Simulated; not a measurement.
All-electron atom: the thulium ion Tm49+ in [Ar] 3d2 (the NIST ground configuration). Calculated with a radial shooting solver on a logarithmic mesh with Libxc functionals: non-relativistic Kohn-Sham, BLYP, spin-polarised, spherical densities, point nucleus; open shells are filled with parallel spins first (spin-orbit coupling, left out, can overturn this in heavy ions); relativity is left out, which matters for an element this heavy.

Local quantities along the radius. ELF = 1/(1 + alpha^2) is the electron localisation function; alpha = (tau - tau_W)/tau_unif compares the Pauli kinetic energy density with that of the uniform gas (summed over spins); r v_xc is r times the local exchange-correlation potential of spin up (hartree bohr); -r V(r) is the screened charge that the Kohn-Sham potential of spin up presents (atomic units); s = |grad rho|/(2 (3 pi^2)^(1/3) rho^(4/3)) is the reduced gradient.

r (bohr)	ELF	alpha	r v_xc	-r V(r)	s
0.001676	0.999	0.02560	-0.1332	68.58	0.3906
0.002131	0.999	0.02785	-0.1564	68.45	0.3987
0.002709	0.999	0.03102	-0.1844	68.30	0.4092
0.003417	0.999	0.03540	-0.2165	68.10	0.4222
0.004343	0.998	0.04209	-0.2553	67.85	0.4398
0.005521	0.997	0.05247	-0.2994	67.53	0.4628
0.007019	0.995	0.06942	-0.3478	67.13	0.4928
0.008852	0.991	0.09758	-0.3967	66.66	0.5304
0.01125	0.978	0.1514	-0.4461	66.06	0.5794
0.01431	0.937	0.2587	-0.4897	65.34	0.6367
0.01819	0.812	0.4806	-0.5231	64.49	0.6875
0.02293	0.565	0.8773	-0.5454	63.52	0.6875
0.02916	0.357	1.343	-0.5669	62.37	0.5691
0.03706	0.367	1.314	-0.6202	61.09	0.3752
0.04712	0.572	0.8642	-0.7340	59.71	0.2943
0.05942	0.754	0.5707	-0.8397	58.27	0.3630
0.07554	0.777	0.5360	-0.8886	56.73	0.5241
0.09603	0.524	0.9536	-0.8655	55.17	0.6950
0.1221	0.211	1.932	-0.8278	53.68	0.5596
0.154	0.379	1.281	-0.9430	52.44	0.2556
0.1957	0.769	0.5476	-1.074	51.35	0.3857
0.2488	0.849	0.4219	-1.008	50.47	0.7750
0.3163	0.735	0.6009	-0.7712	49.88	1.570
0.3989	0.323	1.448	-0.5126	49.53	3.558
0.5071	0.022	6.635	-0.4426	49.44	10.49
0.6446	0.000	63.13	-2.362	51.36	42.42

On this mesh the ELF has minima near r = 0.033, 0.12 bohr, which separate the shells, and maxima near 0.067 (0.79), 0.25 (0.85).

The run behind this needed 0.11 s of wall time on one thread of AMD EPYC 7R43. The host was shared, so the time is rough.
